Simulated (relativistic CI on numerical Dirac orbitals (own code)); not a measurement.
Energy levels of Md34+

Calculated at this level of theory: Dirac-Coulomb-Breit CI, KLI orbitals optimised for each configuration, a model potential for QED, unscaled Slater integrals (own radial code, finite nucleus).

Configurations in the expansion (outside the closed core [Kr] 4d10): 4f14 5s2 5p5, 4f14 5s 5p6, 4f14 5s2 5p4 5d, 4f14 5s 5p5 5d, 4f14 5s2 5p4 5f, 4f14 5s2 5p4 5g, 4f14 5s 5p5 5f, 4f13 5s2 5p6, 4f14 5p6 5d, 4f14 5s2 5p4 6s, 4f14 5s 5p4 5d2, 4f14 5s2 5p3 5d 5f, 4f14 5s 5p5 5g. Double excitations out of closed p, d and f shells are left out; levels of such configurations are missing from the list, as are those of other unlisted configurations, and high levels can miss mixing partners.

The lowest level is 4f14 5s2 5p5 2P°_3/2, with 100 % of that term; Hund's rules for 4f14 5s2 5p5 give 2P° with J = 3/2, in agreement.

```csv
No.,Configuration,Term,J,E (eV),%,Next component (%),jj configuration (%)
1,4f14 5s2 5p5,2P°,3/2,0.000,100,,5p3/2^3 (100)
2,4f14 5s2 5p4 5d,4D,3/2,125.785,34,33 2D,5p3/2^2 5d3/2 (99)
3,4f14 5s2 5p5,2P°,1/2,127.454,100,,5p1/2 5p3/2^4 (100)
4,4f14 5s2 5p4 5d,4D,5/2,127.946,39,22 2F,5p3/2^2 5d3/2 (95)
5,4f14 5s2 5p4 5d,4P,1/2,128.183,48,29 2P,5p3/2^2 5d3/2 (97)
6,4f14 5s2 5p4 5d,2F,7/2,129.544,35,29 4F,5p3/2^2 5d3/2 (99)
7,4f14 5s2 5p4 5d,2D,3/2,136.270,65,18 4F,5p3/2^2 5d3/2 (97)
8,4f14 5s2 5p4 5d,2F,7/2,148.649,49,41 4D,5p3/2^2 5d5/2 (99)
9,4f14 5s2 5p4 5d,4F,9/2,149.540,68,32 2G,5p3/2^2 5d5/2 (100)
10,4f14 5s2 5p4 5d,2P,1/2,152.127,55,23 2S,5p3/2^2 5d5/2 (95)
11,4f14 5s2 5p4 5d,2D,5/2,159.308,54,22 4P,5p3/2^2 5d5/2 (99)
12,4f14 5s2 5p4 5d,2P,3/2,163.894,39,33 2D,5p3/2^2 5d5/2 (96)
13,4f14 5s2 5p4 5d,2D,5/2,166.977,56,16 4D,5p3/2^2 5d5/2 (94)
14,4f14 5s 5p6,2S,1/2,217.503,87,7 4f14 5s2 5p4 5d 4P,5s (87)
15,4f14 5s2 5p4 5d,4D,1/2,249.562,80,15 2P,5p1/2 5p3/2^3 5d3/2 (97)
16,4f14 5s2 5p4 5d,4D,3/2,253.177,33,32 4F,5p1/2 5p3/2^3 5d3/2 (96)
17,4f14 5s2 5p4 5d,4F,5/2,255.947,49,37 2F,5p1/2 5p3/2^3 5d3/2 (99)
18,4f14 5s2 5p4 5d,2G,7/2,256.912,59,25 2F,5p1/2 5p3/2^3 5d3/2 (99)
19,4f14 5s2 5p4 5d,2D,5/2,268.681,49,25 2F,5p1/2 5p3/2^3 5d3/2 (97)
20,4f14 5s2 5p4 5d,2S,1/2,268.863,37,28 2P,5p1/2 5p3/2^3 5d3/2 (90)
21,4f14 5s2 5p4 5d,2P,3/2,268.950,45,24 4P,5p1/2 5p3/2^3 5d3/2 (95)
22,4f14 5s2 5p4 5d,4D,7/2,274.085,45,38 4F,5p1/2 5p3/2^3 5d5/2 (99)
23,4f14 5s2 5p4 5d,2P,3/2,276.803,50,18 4P,5p1/2 5p3/2^3 5d5/2 (98)
24,4f14 5s2 5p4 5d,2F,5/2,278.206,47,20 4P,5p1/2 5p3/2^3 5d5/2 (99)
25,4f14 5s2 5p4 5d,2G,9/2,278.637,68,32 4F,5p1/2 5p3/2^3 5d5/2 (99)
26,4f14 5s2 5p4 5d,2D,5/2,280.474,53,28 4P,5p1/2 5p3/2^3 5d5/2 (99)
27,4f14 5s2 5p4 5d,2F,7/2,283.366,74,13 4F,5p1/2 5p3/2^3 5d5/2 (99)
28,4f14 5s2 5p4 5d,2D,3/2,296.059,66,13 2P,5p1/2 5p3/2^3 5d5/2 (92)
29,4f14 5s2 5p4 5d,2P,1/2,299.889,68,28 2S,5p1/2 5p3/2^3 5d5/2 (93)
30,4f14 5s2 5p4 5f,4F°,5/2,316.001,38,37 2F°,5p3/2^2 5f5/2 (92)
31,4f14 5s2 5p4 5f,2D°,3/2,317.278,39,31 4D°,5p3/2^2 5f5/2 (90)
32,4f14 5s2 5p4 5f,4F°,7/2,318.471,44,17 2F°,5p3/2^2 5f5/2 (76)
33,4f14 5s2 5p4 5f,4D°,1/2,319.976,63,31 2P°,5p3/2^2 5f5/2 (94)
34,4f14 5s2 5p4 5f,4G°,9/2,321.713,35,27 2G°,5p3/2^2 5f5/2 (87)
35,4f14 5s2 5p4 5f,2G°,9/2,324.496,56,30 4F°,5p3/2^2 5f7/2 (85)
36,4f14 5s2 5p4 5f,4G°,11/2,325.959,68,32 2H°,5p3/2^2 5f7/2 (100)
37,4f14 5s2 5p4 5f,2F°,5/2,326.352,50,23 4D°,5p3/2^2 5f5/2 (63)
38,4f14 5s2 5p4 5f,2D°,3/2,328.017,42,31 2P°,5p3/2^2 5f7/2 (94)
39,4f14 5s2 5p4 5f,2F°,7/2,332.160,53,28 2G°,5p3/2^2 5f7/2 (79)
40,4f14 5s2 5p4 5f,2D°,5/2,334.070,40,40 2F°,5p3/2^2 5f7/2 (63)
41,4f14 5s2 5p4 5f,2F°,7/2,334.981,62,15 4D°,5p3/2^2 5f7/2 (95)
42,4f14 5s 5p5 5d,4P°,1/2,343.019,91,6 4D°,5s 5p3/2^3 5d3/2 (98)
43,4f14 5s 5p5 5d,4P°,3/2,347.408,61,29 4D°,5s 5p3/2^3 5d3/2 (90)
44,4f14 5s 5p5 5d,4D°,5/2,351.574,43,21 4F°,5s 5p3/2^3 5d3/2 (90)
45,4f14 5s 5p5 5d,4F°,7/2,352.037,44,38 2F°,5s 5p3/2^3 5d3/2 (91)
46,4f14 5s 5p5 5d,2P°,1/2,361.429,69,27 4D°,5s 5p3/2^3 5d3/2 (93)
47,4f14 5s 5p5 5d,2D°,3/2,362.430,46,21 4F°,5s 5p3/2^3 5d3/2 (90)
48,4f14 5s 5p5 5d,2F°,5/2,362.607,55,19 4F°,5s 5p3/2^3 5d3/2 (90)
49,4f14 5s 5p5 5d,4F°,9/2,367.445,96,2 4f14 5s2 5p4 5f 2G°,5s 5p3/2^3 5d5/2 (96)
50,4f14 5s2 5p4 6s,4P,5/2,369.669,69,31 2D,5p3/2^2 6s (100)
51,4f14 5s2 5p4 6s,2P,3/2,371.832,56,32 2D,5p3/2^2 6s (100)
52,4f14 5s 5p5 5d,2D°,5/2,371.980,54,33 4P°,5s 5p3/2^3 5d5/2 (93)
53,4f14 5s 5p5 5d,4D°,7/2,373.945,57,36 2F°,5s 5p3/2^3 5d5/2 (96)
54,4f14 5s2 5p4 6s,2S,1/2,377.570,64,24 4P,5p3/2^2 6s (100)
55,4f14 5s 5p5 5d,2D°,3/2,378.684,52,40 2P°,5s 5p3/2^3 5d5/2 (94)
56,4f14 5s 5p5 5d,2F°,7/2,382.988,71,17 4F°,5s 5p3/2^3 5d5/2 (97)
57,4f14 5s 5p5 5d,2D°,5/2,386.222,54,28 2F°,5s 5p3/2^3 5d5/2 (97)
58,4f14 5s 5p5 5d,2P°,1/2,391.126,67,26 4D°,5s 5p3/2^3 5d5/2 (94)
59,4f14 5s2 5p4 5d,2D,3/2,394.335,51,25 4F,5p3/2^4 5d3/2 (97)
60,4f14 5s 5p5 5d,2P°,3/2,395.739,54,17 4D°,5s 5p3/2^3 5d5/2 (89)
61,4f14 5s2 5p4 5d,2D,5/2,409.163,40,18 2F,5p3/2^4 5d5/2 (99)
62,4f13 5s2 5p6,2F°,7/2,429.372,100,,4f7/2^7 (100)
63,4f14 5s2 5p4 5f,4F°,3/2,440.733,69,18 2D°,5p1/2 5p3/2^3 5f5/2 (90)
64,4f14 5s2 5p3 5d 5f,4I,9/2,442.417,31,27 2H,5p3/2 5d3/2 5f5/2 (97)
65,4f14 5s2 5p3 5d 5f,4H,7/2,443.353,29,25 2G,5p3/2 5d3/2 5f5/2 (94)
66,4f14 5s2 5p4 5f,4F°,5/2,445.985,34,24 4G°,5p1/2 5p3/2^3 5f5/2 (78)
67,4f14 5s2 5p3 5d 5f,4G,5/2,446.423,49,23 6H,5p3/2 5d3/2 5f5/2 (98)
68,4f14 5s2 5p3 5d 5f,4F,3/2,446.493,26,23 2D,5p3/2 5d3/2 5f5/2 (91)
69,4f14 5s2 5p3 5d 5f,4D,1/2,446.761,43,29 2P,5p3/2 5d3/2 5f5/2 (93)
70,4f14 5s2 5p3 5d 5f,4I,11/2,446.933,21,19 2I,5p3/2 5d3/2 5f5/2 (85)
```

Energies count from the lowest computed level; ° marks odd parity. Filled j subshells are mostly left out of the jj labels.

The mean weight of the leading LS term, summed over parents, in these 70 levels is 55 %, and that of the leading jj configuration (from the same eigenvectors) 94 %, so jj coupling describes them better and the LS labels are nominal.

At this charge energies of transitions that change n are usually good to better than 1 %, and those within a shell (Δn = 0) to a few per cent.

LS names give the leading component of a level, which can be under half, so a name can repeat, a term be missing and a line seem to break the LS rules.

Run time: the calculation behind this took 1.8 s (wall time) on one thread of Arm Neoverse N1. The host was shared with other jobs.
